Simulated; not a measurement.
The structure below was handed to an optimiser as a first guess. ScF2 (intended: SMILES [F][Sc][F]), all coordinates scaled by 0.88.

```xyz
3

Sc     0.6042     0.2966     0.1928
F     -0.4849     0.7564    -0.9187
F     -0.1193    -1.0530     0.7259
```
Charge 0, spin multiplicity 2.

**Question.** Where does a relaxation with PBE-D3(BJ)/def2-TZVP, unrestricted take it?

**Answer.** After 6 energy evaluations the energy has fallen by 148.3 kJ/mol and the intended bonds are there. The end point (C2v): minimum.

Final geometry:
Distances (Å): Sc1–F2 1.831, Sc1–F3 1.831; angles (°): F2–Sc1–F3 116.8.

At the end point <S²> = 0.75. The multiplicity was held at 2; other spin states were not compared, and one may lie lower. Bonds are judged by distance (1.2 times the sum of covalent radii, 1.32 for bridging hydrogen, 1.5 where pieces are held stiffly; atoms across a flat four-ring of two O, N, S or halogen bridges, and doubly bridged s-block atoms, are not joined).
